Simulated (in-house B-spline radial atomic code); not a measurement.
**RPA and G0W0 on TPSS: Cn6+**

Configuration [Rn] 5f14 6d5 7s1, highest spin, mean-field start TPSS. Computed with an all-electron radial atomic-structure program (B-spline basis): all electrons, scalar-relativistic (spin-free one-electron X2C), finite nucleus, each spin shell either full or empty, empty states to l = 9 with an (l + 1/2)⁻⁴ tail; G0W0 by contour deformation at full frequency.

The configuration is carried over from the isoelectronic series.

Without the two-electron picture change, the correlation of inner shells comes somewhat too large for so heavy an element.

Command:
```bash
python run_gw.py task.json out
```
Settings (radii: box in bohr, nucleus in fm):
```
Z                        112
electrons                106
configuration            [Rn] 5f14 6d5 7s1
hamiltonian              x2c
method                   tpss,tpss
lmax                     9
rms_radius               6.07159
spin_polarised           True
box_radius               9.29
intervals                65
ion_configuration        [Rn] 5f14 6d5
```

Time taken, with all properties: 36 s on 1 thread of Arm Neoverse N1, with other jobs on the host.

Energies (hartree):

```
                                     term         value
                         mean-field total  -47014.63223
Hartree-Fock functional on these orbitals  -47001.29453
                      direct second order       -11.783
                    second-order exchange        2.8422
                         SOSEX correction        2.7073
```

(1) What is the RPA correlation energy, and what remains with SOSEX?

Quasi-particle levels (eV):

```tsv
level	occupied	mean field	Σx - vxc	Σc	QP weight	G0W0
7s up	yes	-75.26	-4.71	?	?	?
6d up	yes	-83.69	-7.71	-0.49	0.962	-91.88
6p down	yes	-140.16	-9.66	-0.29	0.948	-150.12
6d down	no	-78.69	9.48	-3.49	0.962	-72.71
```

G0W0 = mean field + (Σx - vxc) + Σc, with Σc (partial-wave tail included) taken at the quasi-particle energy. Only the outer levels were computed. Levels of low weight are left out.

(2) Where does G0W0 put 7s up?

(3) What does it cost to remove one electron (to [Rn] 5f14 6d5) by differences of total energies, each species on its own start (correlation terms add to the Hartree-Fock functional)?

Results:

(1) RPA gives -10.47 hartree (-2.69 eV per electron); RPA + SOSEX gives -7.7629, and the second-order doubles -8.9407 hartree (no singles). SOSEX takes back 26 % of the RPA value.

(2) At -81.72 eV, with Σc = -1.75 eV and a quasi-particle weight of 0.973.

(3) TPSS 80.74 eV, Hartree-Fock functional 79.56 eV, + RPA 81.46 eV, + RPA + SOSEX 80.91 eV, + second order 82.08 eV.
